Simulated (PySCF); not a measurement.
Species: BiMe2Et, C₄H₁₁Bi.
Bonds: Bi1–C2, Bi1–C6, Bi1–C10, C10–C11. Hydrogens: H3, H4, H5 on C2; H7, H8, H9 on C6; H12, H13 on C10; H14, H15, H16 on C11.

Computed, not measured: PySCF, PBE0-D3(BJ)/def2-SVP geometry optimisation, gas phase, def2 core potentials past Kr.

Task: How far are the bound atoms from Bi1?

Result: 3 atoms: C6 2.274 Å, C2 2.275 Å, C10 2.287 Å. The nearest atom not counted as bound is H12, at 2.80 Å.

Task: List the angles at Bi1.

Result: 
| angle | degrees | distance of the outer atoms (Å) |
| --- | --- | --- |
| C6–Bi1–C10 | 93.0 | 3.31 |
| C2–Bi1–C6 | 92.6 | 3.29 |
| C2–Bi1–C10 | 92.2 | 3.29 |

Task: What is the shape at Bi1?

Result: Pyramidal: angles 93.0°, 92.6° and 92.2°, sum 277.8°, 1.25 Å off the plane of its three neighbours. The Bi–C distances aren't all alike: 2.274 to 2.287 Å.

Task: What are the other bond lengths?

Result: C2–H3 and 5 like bonds 1.099 Å; C10–C11 1.517 Å; C10–H12, C10–H13 1.101 Å; C11–H14, C11–H15, C11–H16 1.103 Å.

Task: Give some angles away from the centre.

Result: Bi1–C10–C11 113.0°.

Task: What are the rotational constants (commonest isotopes, rigid rotor)?

Result: A = 3173, B = 1700, C = 1579 MHz: an asymmetric top.

Point group: C1 (no symmetry element, even within 0.4 Å). Charge 0, singlet. Stationary, but not proved a minimum.

Hardware: one thread, Arm Neoverse V1 (aarch64), shared host. Cost: 3.1 min, 0.60 GiB resident at most. This is the geometry optimisation.

One conformer stands for the species.
